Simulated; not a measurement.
The numbers below are computed, except where a source is named.
Question: Code: a radial shooting solver on a logarithmic mesh with Libxc functionals. Model: scalar-relativistic Kohn-Sham, exchange-only LDA, spin-polarised, spherical densities, finite nucleus; open shells are filled with parallel spins first (spin-orbit coupling, left out, can overturn this in heavy ions); Fermi nuclear charge, rms radius of each element as measured or else 0.836 A^(1/3) + 0.57 fm. Response by self-consistent Sternheimer equations with the Hartree and adiabatic exchange-only LDA kernel, the relativistic mass of each level held fixed and spin-orbit coupling left out. For heavy and open-shell atoms this level of theory can miss by tens of per cent. Rank Tl+, Pb, He, Pt+, Ga+, O, Ac2+, Hf+ (NIST ground configurations) by static dipole polarisability, largest first.

Answer: Pb 79.14, Ac2+ 53.25, Hf+ 51.07, Tl+ 20.01, Ga+ 17.23, Pt+ 17.12, O 6.695, He 1.765 bohr^3.

Time and hardware: 8 timed runs behind this took 0.1 to 5.4 s of wall time each (median 1.9 s), on one thread (processor not recorded).
